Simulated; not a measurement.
All-electron atom: the polonium ion Po+ in [Xe] 4f14 5d10 6s1 6p4 (not the ground configuration). Calculated with a radial shooting solver on a logarithmic mesh with Libxc functionals: scalar-relativistic Kohn-Sham, BLYP, spin-polarised, spherical densities, finite nucleus; open shells are filled with parallel spins first (spin-orbit coupling, left out, can overturn this in heavy ions); Fermi nuclear charge, rms radius 5.5628 fm.

Radial electron density D(r) = 4 pi r^2 rho(r):

r (bohr)   D(r) (e/bohr)  spin D(r)
0.0008115          10.32    0.00121
0.0009448          12.83    0.00150
0.0011             15.90    0.00185
0.00128            19.62    0.00227
0.001491           24.08    0.00276
0.001735           29.38    0.00334
0.00202            35.59    0.00401
0.002352           42.76    0.00476
0.002738           50.91    0.00559
0.003187           59.96    0.00647
0.003711           69.75    0.00736
0.00432            79.96    0.00822
0.005029           90.16    0.00897
0.005854           99.75    0.00953
0.006815           108.0    0.00984
0.007934           114.2    0.00985
0.009237           117.6    0.00959
0.01075            118.0    0.00921
0.01252            115.5    0.00904
0.01457            111.2    0.00960
0.01697            106.7     0.0116
0.01975            104.5     0.0156
0.02299            107.0     0.0219
0.02677            115.4     0.0299
0.03116            129.0     0.0377
0.03628            144.6     0.0419
0.04223            156.8     0.0387
0.04916            160.4     0.0266
0.05724            153.6    0.00849
0.06663            140.1   -0.00597
0.07757            128.3   -0.00408
0.0903             126.7     0.0208
0.1051             136.5     0.0584
0.1224             148.7     0.0815
0.1425             149.6     0.0658
0.1659             132.7     0.0209
0.1931             106.5   -0.00342
0.2248             88.73     0.0376
0.2617             89.05      0.120
0.3047             99.46      0.152
0.3547             102.4     0.0859
0.4129             88.76    0.00172
0.4807             65.07     0.0424
0.5596             44.33      0.225
0.6514             33.23      0.377
0.7584             29.13      0.315
0.8829             26.11     0.0847
1.028              21.20    -0.0348
1.197              15.21      0.198
1.393              10.05      0.747
1.622              6.635       1.34
1.888              4.663       1.68
2.198              3.438       1.64
2.559              2.464       1.30
2.979              1.599      0.850
3.467             0.8974      0.455
4.037             0.4232      0.198
4.699             0.1634     0.0688
5.471            0.04994     0.0184
6.369            0.01164    0.00359
7.414           0.001997   0.000481
8.632          0.0002422  0.0000394

D(r) has 4 maxima, at r = 0.0102, 0.0480, 0.134, 0.338 bohr, and minima at 0.0199, 0.0854, 0.242 bohr, inside which lie 1.87, 10.96, 30.11 electrons.

Time and hardware: the run behind this took 0.39 s (wall time) on one thread (processor not recorded).
